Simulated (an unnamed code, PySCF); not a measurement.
Stretching the C2–H3 bond in CH4BeSe (SMILES [CH3][Be][SeH]) (multiplicity 1 held, fragments rigid). Energies count from the point at 1.094 Å.
Geometry at that point (charge 0, multiplicity 1):
| atom | x (Å) | y (Å) | z (Å) |
|---|---|---|---|
| Be | 0.8409 | -0.7609 | -0.2140 |
| C | 2.0634 | -1.8575 | -0.5382 |
| H | 1.6877 | -2.8828 | -0.6105 |
| H | 2.8397 | -1.8492 | 0.2329 |
| H | 2.5574 | -1.6324 | -1.4895 |
| Se | -0.6419 | 0.6072 | 0.1344 |
| H | -1.0024 | -0.0909 | 1.3817 |

Restricted levels (R-, RO-) in cc, def2 and unpolarised 6-31G sets keep to the state of the molecule at rest. Unrestricted levels (U-) break spin symmetry where that is lower. Levels need not reach the same state.

Frozen-core correlation. Filled d and f shells under p-block atoms count as core. Rows in 3-21G carry no dispersion term and start afresh at each structure; the Pople sets are all-electron and without relativity.

Programs: the unnamed code with Gaussian orbitals; PySCF for 3-21G rows. Values without a source in brackets are computed.

### Question
One of these levels gives 805.7 kJ/mol for the energy at R = 3.502 Å. Name it.
A. R-HF/3-21G
B. R-PBE/cc-pVTZ
C. R-CCSD(T)/cc-pVTZ
D. U-B3LYP/cc-pVTZ

### Answer
A, R-HF/3-21G. The others give 567.6 (R-PBE/cc-pVTZ), 465.2 (U-B3LYP/cc-pVTZ), 415.5 (R-CCSD(T)/cc-pVTZ). This far along a bond-breaking curve, restricted coupled cluster ends too high or turns over, so the R-CCSD(T) value reflects a failure of the method and is not the bond's true energy.

Doubts at one or more of the structures used: a restricted determinant that unrestricted orbitals would lower (R-HF/3-21G, R-PBE/cc-pVTZ, R-CCSD(T)/cc-pVTZ); a spin-contaminated determinant (U-B3LYP/cc-pVTZ); other coupled-cluster roots lie near (R-CCSD(T)/cc-pVTZ); T1 above 0.05 (R-CCSD(T)/cc-pVTZ).
